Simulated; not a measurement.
The protactinium ion Pa46+, 45 electrons, occupied as [Kr] 4d9.

Method: Dirac Kohn-Sham, exchange-only PBE, spin-unpolarised, spherical densities, finite nucleus; open shells fill j = l - 1/2 first; Fermi nuclear charge, rms radius 5.6995 fm; computed with a radial shooting solver on a logarithmic mesh with Libxc functionals.

Energy parts (eV):
| part | energy |
|---|---|
| total | -704658.83 |
| kinetic | 864825.55 |
| electron-nucleus | -1715987.42 |
| Hartree | 156790.36 |
| exchange | -10287.33 |

Orbitals (lengths in bohr, moments of r in powers of bohr):
orbital	occ.	eigenvalue (eV)	<1/r>	small-component weight
1s1/2	2	-114761.3	120.1	1.24e-01
2s1/2	2	-23081.82	30.30	2.92e-02
2p1/2	2	-22345.01	30.28	2.93e-02
2p3/2	4	-18720.26	22.50	2.49e-02
3s1/2	2	-7368.440	11.13	1.01e-02
3p1/2	2	-7034.900	11.04	1.01e-02
3p3/2	4	-6187.880	8.996	8.84e-03
3d3/2	4	-5657.831	8.875	8.68e-03
3d5/2	6	-5484.563	8.459	8.36e-03
4s1/2	2	-3217.806	5.140	4.24e-03
4p1/2	2	-3068.394	5.056	4.16e-03
4p3/2	4	-2804.862	4.357	3.73e-03
4d3/2	4	-2570.485	4.229	3.57e-03
4d5/2	5	-2517.347	4.085	3.46e-03

The highest occupied level is 4d5/2 at -2517.3 eV. The electron density at the nucleus is 5.719e+06 e/bohr^3. The density falls to 0.001 e/bohr^3 at r = 0.91 bohr.

Run time: the calculation behind this took 0.11 s of wall time on one thread (processor not recorded).
